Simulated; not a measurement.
Question: The roentgenium ion Rg8+ is in [Rn] 5f14 6d3. Method: scalar-relativistic Kohn-Sham, r2SCAN, spin-polarised, spherical densities, finite nucleus; meta-GGA in the generalised Kohn-Sham scheme; Fermi nuclear charge, rms radius of each element as measured or else 0.836 A^(1/3) + 0.57 fm; computed with a radial shooting solver on a logarithmic mesh with Libxc functionals. Open shells are filled with parallel spins first. One electron is removed from 6d, 6p, 6s, 5f in turn, with full relaxation. Which removal costs least, and what does each cost?

Answer: 6d 115.96 eV; 6p 173.53 eV; 5f 189.68 eV; 6s 249.12 eV. The 6d electron leaves first.

Run times: 5 timed runs behind this needed 0.39 to 0.4 s of wall time each (median 0.4 s), on one thread (processor not recorded).
